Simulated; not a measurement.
# Two structures of C2H2AlGa

We compare a, a singlet given by its coordinates, with b, a singlet given by its coordinates. Both are isolated molecules in the gas phase, relaxed with PBE0-D3(BJ)/def2-SVP.

a (Å):

```yaml
atoms:
  - { symbol: C, position_ang: [0.2825, -1.3101, -0.5223] }
  - { symbol: C, position_ang: [-0.5921, -2.2044, -0.2637] }
  - { symbol: Al, position_ang: [-2.0574, -2.3480, 0.9981] }
  - { symbol: Ga, position_ang: [-0.6161, -0.0764, 1.0583] }
  - { symbol: H, position_ang: [1.1341, -1.0401, -1.1412] }
  - { symbol: H, position_ang: [-2.9945, -3.6324, 1.0762] }
```

Close contacts (Å): C1–C2 1.28, C1–Ga4 2.20, C2–Al3 1.94, Al3–Ga4 2.69, C1–H5 1.09, Al3–H6 1.59.

b (Å):

```xyz
6

C     0.1603   -1.2718   -0.3493
C    -0.4632   -2.3623   -0.2774
Al   -1.3605   -0.5806    1.0143
Ga   -1.8982   -3.7736    0.2780
H     0.9469   -0.6081   -0.6925
H    -2.2828   -2.0425    1.1748
```

Close contacts (Å): C1–C2 1.26, C1–Al3 2.16, C2–Al3 2.38, C2–Ga4 2.09, C1–H5 1.08, Al3–H6 1.74, Ga4–H6 1.99.

Task: Which of the two would you expect CCSD(T)/def2-TZVP electronic energies to favour?

Result: Structure a; the calculation gives E(b) − E(a) = +0.176 eV.

How the difference moves with the method:

```json
{"level": "PBE0-D3(BJ)/def2-SVP", "geometry": "PBE0-D3(BJ)/def2-SVP", "E(b) − E(a) (eV)": "+0.174", "departure from the last row (eV)": "−0.002", "job, with rough time for the two": "optimisation, 28 s"}
{"level": "HF/def2-TZVP", "geometry": "PBE0-D3(BJ)/def2-SVP", "E(b) − E(a) (eV)": "+0.063", "departure from the last row (eV)": "−0.113", "job, with rough time for the two": "part of the CCSD(T) run"}
{"level": "MP2/def2-TZVP", "geometry": "PBE0-D3(BJ)/def2-SVP", "E(b) − E(a) (eV)": "+0.306", "departure from the last row (eV)": "+0.130", "job, with rough time for the two": "part of the CCSD(T) run"}
{"level": "CCSD(T)/def2-TZVP", "geometry": "PBE0-D3(BJ)/def2-SVP", "E(b) − E(a) (eV)": "+0.176", "departure from the last row (eV)": "", "job, with rough time for the two": "single point, 74 s"}
```

The levels shown agree on the order. The largest departure from CCSD(T)/def2-TZVP is that of MP2/def2-TZVP, 0.130 eV. Levels run at GFN2-xTB geometries aren't shown.

With harmonic frequencies from PBE0-D3(BJ)/def2-SVP (ideal gas, rigid rotor, one conformer each, 298.15 K, 1 atm): on the last row, ΔE + ΔZPE = +0.154, ΔH = +0.157, ΔG = +0.141 eV.

The correlated steps freeze 16 core orbitals; the filled d shell of Ga is correlated, in a basis made for valence electrons. Codes used: unnamed code; the last row on 2 threads of Arm Neoverse V1 on a shared host.
